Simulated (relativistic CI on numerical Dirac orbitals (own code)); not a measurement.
Method of calculation: Dirac-Coulomb-Breit CI, separate exchange-only KLI orbitals for each configuration, a model potential for QED, unscaled Slater integrals (own radial code, finite nucleus).

The strongest absorption lines from the ground level of an ion, among the configurations computed and to levels below about 530 eV (vacuum wavelength in Å, gf): 23.417 (0.17), 24.021 (0.0041), 24.089 (0.04), 24.260 (5), 24.264 (4.3), 25.437 (4.1), 25.781 (0.043), 25.920 (0.25).

Q: Which ion is it?
A. Mt LIII
B. Ts LXI
C. Db XLIX
D. Mt LI

A: A. Mt LIII has 57 electrons and the ground level 4s²4p⁶4d¹⁰4f¹¹ ⁴I°15/2; the strongest line goes to 4s²4p⁶4d⁹4f¹² ⁴H13/2. The pattern of lines fixes the number of electrons, and along that sequence the line energies rise steadily with the charge (about as its square where n changes within one kind of shell, about linearly where n is kept but much faster in heavy ions where fine structure, which grows about as Z⁴, sets the gap, and irregularly where shells cross), which fixes Z. Configurations outside the model, such as inner-shell arrays, can give stronger lines. At this charge energies of transitions that change n are usually good to better than 1 %, and those within a shell (Δn = 0) to a few per cent.

LS names give the leading component of a level, which can be under half, so a name can repeat, a term be missing and a line seem to break the LS rules.

Cost: the calculation behind this took 1.8 s on one thread (processor not recorded).
